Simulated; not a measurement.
Basis sets compared for cis-HfF2(guanMe)2 (C₁₀H₂₄F₂HfN₆). Charge 0, multiplicity 1. Geometry r2SCAN-D4/def2-SVP. The program on 2 threads of AMD EPYC 7R13 on a shared host and a share (18 GiB) of an NVIDIA H100 80GB HBM3; times are rough, and most runs start from earlier orbitals.

```xyz
43

Hf   -1.800   -0.189   -0.464
F    -3.234    1.117   -0.641
F    -2.860   -1.756   -0.929
N    -0.602    0.952    1.078
C     0.579    1.780    1.040
C    -0.820    0.043    2.035
N    -0.312    0.138    3.310
C    -0.137    1.419    3.961
C     0.040   -1.034    4.083
N    -1.585   -0.978    1.606
C    -2.419   -1.779    2.474
H     1.417    1.346    1.620
H     0.407    2.805    1.420
H     0.912    1.886   -0.007
H    -0.635    2.203    3.377
H    -0.605    1.392    4.963
H     0.928    1.693    4.091
H     0.090   -1.912    3.427
H    -0.675   -1.241    4.902
H     1.039   -0.889    4.534
H    -3.317   -2.091    1.918
H    -1.924   -2.705    2.819
H    -2.749   -1.220    3.370
N    -0.778    0.732   -2.212
C    -1.230    1.406   -3.409
C     0.279   -0.100   -2.175
N     1.343   -0.030   -3.045
C     1.790    1.227   -3.607
C     2.050   -1.218   -3.473
N     0.182   -1.001   -1.191
C     1.335   -1.590   -0.552
H    -0.976    0.844   -4.327
H    -0.819    2.427   -3.515
H    -2.325    1.512   -3.366
H     1.350    2.062   -3.048
H     2.889    1.298   -3.516
H     1.530    1.338   -4.677
H     1.493   -2.112   -3.164
H     3.077   -1.278   -3.065
H     2.121   -1.228   -4.577
H     1.139   -1.686    0.530
H     1.566   -2.608   -0.922
H     2.247   -0.975   -0.679
```

In the def2 sets Hf takes a core potential; there is no spin–orbit coupling. Single mean-field runs in def2-SVP, def2-TZVP are fitted with def2-universal-jkfit.

Binding counts from free atoms (Hf triplet, F doublet, N quartet, C triplet, H doublet) in the same basis, without a counterpoise term.

```csv
level,functions,energy (Eh),HOMO (eV),LUMO (eV),binding per atom (eV),wall time
PBE-D4/def2-SVP,404,-970.2836,-4.63,-0.74,4.47,6 s
PBE0-D4/def2-SVP,404,-970.3211,-5.89,0.15,4.37,4.7 s
```

Estimate the rows for PBE-D4/def2-TZVP (with forces), PBE0-D4/def2-TZVP.


```json
{"level": "PBE-D4/def2-TZVP (with forces)", "functions": "742", "energy (Eh)": "-971.3167", "HOMO (eV)": "-4.77", "LUMO (eV)": "-0.88", "binding per atom (eV)": "4.41", "wall time": "9 s"}
{"level": "PBE0-D4/def2-TZVP", "functions": "742", "energy (Eh)": "-971.3428", "HOMO (eV)": "-5.98", "LUMO (eV)": "0.06", "binding per atom (eV)": "4.31", "wall time": "12 s"}
```
